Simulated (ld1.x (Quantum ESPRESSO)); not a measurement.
**manganese TM: all-electron and pseudo phase curves**

Mn, norm-conserving Troullier–Martins (Kleinman–Bylander form), made with ld1.x (Quantum ESPRESSO) 7.5 (PBEsol, scalar-relativistic). Core [Ar], reference 3d5 4s0 4p0 (charge +2). Waves: 4s (bound, empty): rc 1.80 bohr; 4p (bound, empty): rc 2.20 bohr; 3d (bound): rc 1.50 bohr. Local part: all-electron potential smoothed inside 1.65 bohr (lloc = -1). Core correction: none.

The phase is arctan(r·u′/u) with u = r·R(r), unwrapped; energies in Ry, scanned from -4 to 5 Ry. A pole is an energy at which the radial function vanishes at the test radius. The pseudo phase is shifted by a multiple of π to meet the all-electron one at the reference energy, and phase errors are pseudo minus all-electron; the curves can meet again beyond the range given. Levels narrower than the energy grid can be missing from the lists of poles.

Problem. For each channel, where are the poles, and over which energies does the pseudopotential scatter like the atom?

Solution.

```
channel  radius (bohr)  reference energy (Ry)  poles, all-electron  poles, pseudo  unbroken range about the reference energy with phases within 0.05 rad  phase error 1 Ry above the reference energy (rad)
      s           2.40                  -1.41                 1.15    -1.75, 1.40                                                            -1.6 to 4.0                                             +0.023
      p           2.40                  -1.00                 2.23     0.79, 4.35                                                             below -0.4                                             -0.088
      d           2.40                  -1.78          -1.59, 3.94    -1.58, 4.42                                                              below 0.3                                             +0.006
```

Note: ghost state, extra bound levels that the all-electron valence spectrum of the same l lacks: s at -23.9 eV. A true bound ghost makes a file unfit for plane-wave use.

Phases in the d channel:

```tsv
E (Ry)	all-electron	pseudo
-4.00	1.324	1.325
-3.52	1.298	1.298
-3.04	1.256	1.257
-2.56	1.175	1.177
-2.08	0.804	0.807
-1.60	-1.556	-1.555
-1.12	-1.799	-1.796
-0.64	-1.922	-1.915
-0.16	-2.076	-2.057
0.32	-2.370	-2.313
0.80	-3.069	-2.898
1.28	-3.924	-3.764
1.76	-4.313	-4.229
2.24	-4.485	-4.432
2.72	-4.581	-4.540
3.20	-4.644	-4.608
3.68	-4.691	-4.657
4.16	-4.729	-4.694
4.64	-4.765	-4.726
```

Timing: the run behind this took 3.8 s of wall time on one thread (processor not recorded).
